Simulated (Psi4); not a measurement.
BF3, charge +1, doublet, geometry from GFN2-xTB (a state made from the parent by changing its charge; the spin is typed, not shown lowest).

Here is a job for Psi4.
```
memory 2 GB

molecule mol {
1 2
B     0.023522   -0.011173    0.010554
F    -1.111737   -0.666599   -0.018630
F    -0.014404    1.201515   -0.486636
F     1.113073   -0.528709    0.499403
}

set {
  basis def2-svp
  reference uks
}

energy('blyp')
print_variables()
```

Q: What does this run give for the total energy, <S^2>, number of basis functions?

A: 
- total energy = -8809.8869 eV
- <S^2> = 0.752
- number of basis functions = 56

These values belong to the state on which the SCF converged, which isn't shown to be the lowest.
